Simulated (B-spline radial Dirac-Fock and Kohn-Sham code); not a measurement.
**How the binding energies of Bh¹¹⁺ add up**

System: bohrium as Bh¹¹⁺, [Rn] 5f10 (tabulated as the ground configuration, which this calculation does not bear out); nuclear rms radius 5.9733 fm (A = 270).

These are calculated numbers from a B-spline atomic structure program; the model is Dirac-Fock ΔSCF + Breit + QED. The model has no electron correlation. Energies are counted from the vacuum level.

All terms are in eV, carry their sign (relaxation lowers the binding energy) and add up to the binding energy; ⟨r⟩ is the mean radius of the orbital in the initial state.

```
subshell  −ε (Koopmans)  relaxation    Breit  self-energy  vacuum polarisation  binding energy  ⟨r⟩ (bohr)
      1s       170437.3     -118.26  -828.37      -655.03               210.10        169045.7       0.011
      2s        34253.2      -68.44  -112.53      -120.53                38.56         33990.2       0.044
   2p1/2        33221.7      -75.86  -187.38       -22.00                 8.05         32944.5       0.035
   2p3/2        24825.6      -65.52   -85.40       -10.99                -1.03         24662.6       0.047
      3s         9302.5      -37.96   -23.89       -28.08                 9.26          9221.9       0.116
   3p1/2         8821.4      -40.10   -39.81        -5.90                 2.16          8737.8       0.108
   3p3/2         6797.2      -34.50   -17.00        -3.15                -0.34          6742.2       0.130
   3d3/2         6061.1      -38.88   -16.37         1.50                -0.38          6007.0       0.111
   3d5/2         5698.0      -37.21   -10.92         0.65                -0.34          5650.2       0.117
      4s         2778.0      -17.25    -6.07        -7.88                 2.62          2749.5       0.249
   4p1/2         2548.2      -17.65   -10.21        -1.51                 0.60          2519.4       0.245
   4p3/2         1976.1      -14.78    -3.69        -0.77                -0.12          1956.7       0.285
   4d3/2         1619.1      -15.41    -3.14         0.49                -0.13          1600.9       0.277
   4d5/2         1521.8      -14.65    -1.74         0.26                -0.12          1505.6       0.288
   4f5/2         1052.8      -16.26    -0.51         0.49                -0.10          1036.5       0.269
   4f7/2         1025.1      -15.82     0.12         0.39                -0.10          1009.7       0.274
      5s          847.4       -6.15    -1.57        -2.21                 0.74           838.2       0.498
   5p1/2          745.6       -5.95    -2.60        -0.36                 0.15           736.8       0.509
   5p3/2          587.7       -4.51    -0.78        -0.16                -0.05           582.2       0.587
   5d3/2          435.8       -4.04    -0.54         0.16                -0.04           431.3       0.626
   5d5/2          411.9       -3.70    -0.21         0.10                -0.04           408.1       0.650
      5f          233.0       -2.66     0.16         0.11                -0.03           230.6       0.768
      6s          287.1       -0.98    -0.40        -0.59                 0.20           285.4       1.000
   6p1/2          246.7       -0.92    -0.62        -0.09                 0.04           245.1       1.053
   6p3/2          207.3       -0.56    -0.17        -0.03                -0.02           206.5       1.212
```

For the deepest level, K (1s), the Breit terms make up -0.490 % of the binding energy, QED -0.263 % and orbital relaxation -0.070 %.

Spin-orbit splittings: 2p 8281.8 eV, 3p 1995.6 eV, 3d 356.8 eV, 4p 562.7 eV, 4d 95.29 eV, 4f 26.70 eV, 5p 154.6 eV, 5d 23.26 eV.

Going to the tabulated ground configuration of the next ion removes an electron from O6,7 (5f), computed at 230.6 eV. NIST lists 228 ± 2.5 eV as the ionisation energy of this species (theoretical), -2.57 eV from the computed value. Where a p, d or f shell is open in either ion the computed value averages over both j values and all terms, while the table refers to the lowest levels; that difference holds spin-orbit splitting (largest in heavy or highly charged ions), term energies where several electrons share open shells, and correlation, and it can reach 10 % or more.
